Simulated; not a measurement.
The numbers below are computed, except where a source is named.
Exchange energies: the exact (Fock) value of the Kohn-Sham orbitals and density-functional approximations, as 100 (|E| - |E exact|)/|E exact|, negative where the magnitude is too small. Species: Bk17+ [Hg]; Sb [Kr] 4d10 5s2 5p3. Level of theory: non-relativistic Kohn-Sham, PBE, spin-polarised, spherical densities, point nucleus (a radial shooting solver on a logarithmic mesh with Libxc functionals). Every spin shell is full or empty, so the densities are truly spherical. Functionals are evaluated on that one density, not self-consistently.

functional          Bk17+        Sb
exact (hartree)  -457.465  -163.751
LDA                 -3.61     -4.82
PBEsol              -1.73     -2.26
PW86                -0.48     -0.21
G96                 +0.43     +0.34
EV93                -0.55     -0.32
APBE                +0.17     +0.30
TPSS                -0.50     -0.30
revTPSS             -0.93     -0.93
r2SCAN              -0.26     -0.11
MS2                 -0.71     -0.60
Tao-Mo              -0.87     -0.82
TASK                -1.74     -2.23
MVS                 +0.01     +0.07

Timing: of two timed runs behind this, the shorter took 0.19 s of wall time and the longer 0.25 s, on one thread (processor not recorded).
